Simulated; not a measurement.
The numbers below are computed, except where a source is named.
All-electron atom: U I in [Rn] 5f3 6d1 7s2. Code: a radial shooting solver on a logarithmic mesh with Libxc functionals. Model: Dirac Kohn-Sham, PBE, spin-unpolarised, spherical densities, finite nucleus; open shells fill j = l - 1/2 first; Fermi nuclear charge, rms radius 5.8571 fm.

Radial electron density D(r) = 4 pi r^2 rho(r):

```
   r/bohr * D(r) (the largest magnitude, 178, reaches the edge; | marks zero)
 0.001427 |          *
 0.001675 |            *
 0.001965 |               *
 0.002306 |                  *
 0.002706 |                      *
 0.003176 |                         *
 0.003727 |                             *
 0.004373 |                                 *
 0.005132 |                                     *
 0.006023 |                                        *
 0.007124 |                                          *
 0.008361 |                                           *
 0.009811 |                                           *
  0.01151 |                                          *
  0.01351 |                                        *
  0.01586 |                                      *
  0.01861 |                                      *
  0.02184 |                                       *
  0.02562 |                                           *
  0.03007 |                                               *
  0.03529 |                                                    *
  0.04141 |                                                      *
   0.0486 |                                                     *
  0.05703 |                                                *
  0.06692 |                                            *
  0.07853 |                                            *
  0.09216 |                                               *
   0.1082 |                                                    *
   0.1269 |                                                    *
   0.1489 |                                             *
   0.1748 |                                    *
   0.2051 |                                *
   0.2407 |                                  *
   0.2825 |                                     *
   0.3315 |                                   *
    0.389 |                           *
   0.4565 |                  *
   0.5357 |             *
   0.6286 |           *
   0.7377 |          *
   0.8657 |        *
    1.016 |     *
    1.202 |    *
     1.41 |  *
    1.655 |  *
    1.942 | *
    2.279 |*
    2.675 |*
    3.139 *
    3.683 *
    4.322 *
    5.072 *
    5.952 *
    6.985 *
    8.197 *
    9.619 *
    11.29 *
    13.25 *
```

D(r) has 4 maxima, at r = 0.00884, 0.0421, 0.117, 0.292 bohr, and minima at 0.0180, 0.0743, 0.208 bohr, inside which lie 2.07, 10.90, 30.14 electrons.

Time and hardware: the run behind this took 0.19 s (wall time) on one thread of Arm Neoverse V2. The host was shared with other jobs, which can slow a run.
